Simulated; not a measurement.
The gallium ion Ga2+, configuration [Ar] 3d10 4s1 (the NIST ground configuration). Method: scalar-relativistic Kohn-Sham, r2SCAN, spin-polarised, spherical densities, finite nucleus; open shells are filled with parallel spins first; meta-GGA in the generalised Kohn-Sham scheme; Fermi nuclear charge, rms radius 3.9973 fm; computed with a radial shooting solver on a logarithmic mesh with Libxc functionals.

Normalised radial functions P(r) = r R(r), r in bohr:

```
   r/bohr * 3p up (the largest magnitude, 1.3, reaches the edge; | marks zero)
 0.002776                             *
 0.004175                             *
 0.006228                             *
 0.009365                             |*
  0.01397                             |*
  0.02101                             | *
  0.03134                             |   *
  0.04714                             |      *
  0.07032                             |          *
   0.1057                             |             *
   0.1578                             |           *
   0.2372                             *
   0.3539            *                |
    0.528  *                          |
    0.794       *                     |
    1.184                   *         |
    1.781                           * |
    2.657                             *
    3.996                             *
    5.961                             *
```

3p up: eigenvalue -122.16 eV, 1 radial node at r = 0.240 bohr, <r> = 0.679 bohr, 90 % of the charge inside 1.05 bohr.

Run time: the run behind this took 0.17 s of wall time on one thread (processor not recorded).
